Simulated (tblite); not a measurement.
Level: GFN2-xTB in tblite, geometry and Hessian alike; calculated harmonic values, unscaled, isolated species. This tight-binding method is rough: wavenumbers can miss measured ones by several per cent, in bad cases by 10 to 20. Modes of hydrogen on phosphorus can be 10 to 20 % off. One conformer each. Thermal functions are those of the rigid rotor and harmonic oscillator, without mixing of conformers.

Question: Order these by their zero-point energy, highest first (kJ/mol).
A. `C/C=C/P(C)C(C)=O`
B. `CC[C@H](F)C(F)(F)C(=O)Cl`
C. `CP1CCC(=O)CC1`
D. `C=C[P@@](C)(=O)C1CC1`
E. `C1([P@@H](=O)C=C)CCC1`
F. `O=[P@]12CC[C@H](CC1)C2`
G. `C/C=C(/C)Cl`

Answer: F (421.7), C (411.7), E (407.1), D (403.4), A (398.8), B (277.5), G (254.6).

```tsv
SMILES	atoms	mass (u)	symmetry number	modes under 300 cm⁻¹	ZPE (kJ/mol)	S translation (J/(mol K))	S rotation	S vibration	S	Cp
O=[P@]12CC[C@H](CC1)C2	19	130.05	1	3	421.7	169.6	117.6	63.3	350.5	133.8
CP1CCC(=O)CC1	19	130.05	1	6	411.7	169.6	120.2	94.7	384.5	148.5
C=C[P@H](=O)C1CCC1	19	130.05	1	7	407.1	169.6	120.0	109.9	399.5	147.5
C=C[P@@](C)(=O)C1CC1	19	130.05	1	8	403.4	169.6	120.3	125.1	415.0	161.0
C/C=C/P(C)C(C)=O	19	130.05	1	10	398.8	169.6	122.8	158.3	450.7	170.6
CC[C@H](F)C(F)(F)C(=O)Cl	16	174.01	1	9	277.5	173.2	126.4	146.8	446.4	165.8
C/C=C(/C)Cl	12	90.02	1	4	254.6	165.0	111.4	58.6	335.0	100.6
```

Entropies and Cp are for 298.15 K and 1 bar.

Timing: 5 of the runs behind this (GFN2-xTB harmonic vibrations; inputs of 12 to 19 atoms) took 0.37 to 1.1 s of wall time each (median 0.55 s), on one thread of various Arm Neoverse processors. The hosts were shared, so the times are rough.
